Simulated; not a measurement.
Results of a calculation; reference values are marked as such.
Question: Db XI, configuration [Rn] 5f9. Level of theory: non-relativistic Kohn-Sham, PBE, spin-polarised, spherical densities, point nucleus; open shells are filled with parallel spins first (spin-orbit coupling, left out, can overturn this in heavy ions); relativity is left out, which matters for an element this heavy (a radial shooting solver on a logarithmic mesh with Libxc functionals). Some entries of the table are withheld. Estimate them.

orbital  occ.  eigenvalue (eV)  <1/r> (bohr^-1)  r(max) (bohr)
1s down     1        -132369.5            104.4       0.009558
1s up       1        -132369.5            104.4       0.009558
2s up       1        -23732.38            24.90        0.05153
2s down     1        -23732.23            24.91        0.05153
2p up       3        -23068.38            24.96        0.03981
2p down     3        -23068.29            24.96        0.03981
3s up       1        -6381.879            9.925         0.1381
3s down     1        -6380.281            9.926         0.1381
3p up       3        -6047.491            9.898         0.1290
3p down     3        -6046.012            9.899         0.1290
3d up       5        -5422.467            9.865         0.1000
3d down     5        -5421.359            9.866         0.1000
4s up       1        -1856.304            4.619         0.2960
4s down     1        -1855.685            4.620         0.2960
4p up       3        -1694.656            4.551         0.2916
4p down     3        -1694.002            4.552         0.2917
4d up       5        -1391.409            4.421         0.2776
4d down     5        -1390.645            4.421         0.2776
4f up       7        -966.0956            4.230         0.2295
4f down     7        -964.8973            4.230         0.2296
5s up       1        -555.8936            2.254         0.5861
5s down     1        -551.5214            2.257         0.5855
5p up       3        -487.1804            2.173         0.5970
5p down     3        -482.7641            2.176         0.5964
5d up       5        -363.2269            2.000         0.6211
5d down     5        -358.7727            2.001         0.6204
5f up       7        -207.5543            1.674         0.6752
5f down     2        -203.3021            1.669         0.6747
6s up       1        -198.6178            1.085          1.159
6s down     1        -196.7131            1.075          1.165
6p up       3              (1)            1.017          1.221
6p down     3              (2)            1.007          1.228
6d up       0        -132.7621              (3)          1.378
6d down     0        -131.7130              (4)          1.387
7s up       0         -99.8069           0.5991            (5)
7s down     0         -99.2870           0.5964            (6)

Answer: 
(1) 6p up eigenvalue (eV): -174.0513
(2) 6p down eigenvalue (eV): -172.4543
(3) 6d up <1/r> (bohr^-1): 0.8798
(4) 6d down <1/r> (bohr^-1): 0.8714
(5) 7s up r(max) (bohr): 2.175
(6) 7s down r(max) (bohr): 2.187

Cost: the run behind this took 0.28 s of wall time on one thread (processor not recorded).
